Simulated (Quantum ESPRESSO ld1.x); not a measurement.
Bk+, 96 electrons, occupied as [Rn] 5f7 7s2 7p1 (not the ground configuration). Calculated with ld1.x of Quantum ESPRESSO 7.5: scalar-relativistic Kohn-Sham, LDA (Slater exchange, VWN5 correlation), spin-unpolarised, spherical densities, point nucleus.

Radial electron density D(r) = 4 pi r^2 rho(r):

r (bohr)  D(r) (e/bohr)
0.001598          51.11
0.002219          71.71
0.003056          95.30
0.004208          119.1
0.005842          137.4
0.008045          142.6
0.01108           134.1
0.01538           124.3
0.02118           136.4
0.02917           173.2
0.04049           193.5
0.05576           166.9
0.07679           157.2
0.1066            187.9
0.1468            152.6
0.2022            119.8
0.2806            137.8
0.3865            82.62
0.5365            48.01
0.7388            40.14
1.017             22.71
1.412             12.43
1.945             5.036
2.679             1.844
3.718            0.9707
5.121            0.3325
7.052           0.04847
9.789          0.002112

D(r) has 4 maxima, at r = 0.00767, 0.0392, 0.110, 0.267 bohr, and minima at 0.0159, 0.0692, 0.193 bohr, inside which lie 1.83, 10.78, 30.19 electrons.

The calculation behind this took 0.78 s on one thread (processor not recorded).
